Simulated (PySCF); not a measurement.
Geometry (Å), atoms numbered from 1 in this order:
```xyz
31

In   -0.034    0.173   -0.794
S    -0.158   -0.099    1.984
C     1.134    1.066    2.463
C     0.695   -1.672    2.202
H     2.037    0.921    1.854
H     1.369    0.961    3.532
H     0.734    2.072    2.279
H     1.618   -1.705    1.607
H     0.916   -1.843    3.265
H     0.010   -2.454    1.846
C     2.161    0.058   -0.982
C     2.635   -0.282   -2.392
H     2.535   -0.701   -0.271
H     2.591    1.021   -0.658
H     3.736   -0.349   -2.468
H     2.233   -1.249   -2.739
H     2.315    0.475   -3.127
C    -0.992    2.151   -0.814
C    -2.247    2.266    0.043
H    -1.226    2.391   -1.866
H    -0.237    2.895   -0.504
H    -2.691    3.277    0.016
H    -3.032    1.564   -0.283
H    -2.050    2.035    1.104
C    -1.184   -1.666   -1.153
C    -2.513   -1.748   -0.410
H    -0.536   -2.519   -0.888
H    -1.349   -1.752   -2.241
H    -3.041   -2.703   -0.584
H    -2.387   -1.651    0.683
H    -3.201   -0.942   -0.711
```

- geometry from PBE0-D3(BJ)/def2-SVP
- shielding tensors at PBE0/pcSseg-1 (def2-TZVP on In) (GIAO)
- run in PySCF 2.14.0 with density-fitted response routines
- one averaged value for each set of equivalent atoms, one computed conformer, scalar relativity only through the core potential, isolated molecule

References, each an isolated molecule treated in the same way: TMS for 13C (184.41 ppm), 1H (31.27 ppm); 33S (495.66 ppm) vs CS2.

```csv
atoms,nucleus,count,δ (ppm)
C12/C19/C26,13C,3,?
S2,33S,1,-99
H13/H14/H20/H21/H27/H28,1H,6,0.41
H5/H6/H7/H8/H9/H10,1H,6,2.02
C3/C4,13C,2,20.3
C11/C18/C25,13C,3,?
H15/H16/H17/H22/H23/H24/H29/H30/H31,1H,9,1.24
```

Q: Fill in the missing shifts.

A: 
- C12/C19/C26: 15.2 ppm, carbon bonded to C, 3 H
- C11/C18/C25: 5.3 ppm, carbon bonded to C, In, 2 H

In is described by an effective core potential, so it has no shielding of its own here; spin–orbit effects on the atoms bonded to it, which can be large, are absent, and the values of these neighbours are rough. Shifts are as computed, not scaled to solution data. Of 1313 compounds with measured shifts, 239 miss one by over three times the rms of a fit or turn the order of signals round; such compounds aren't used in these exercises.

Time and hardware: the PBE0/pcSseg-1 In:def2-TZVP NMR shielding run behind this (31 atoms in its input) took 2 min (wall time) on 2 threads of Intel Xeon Platinum 8259CL, with a peak memory of 2.5 GiB. The host was shared with other jobs.
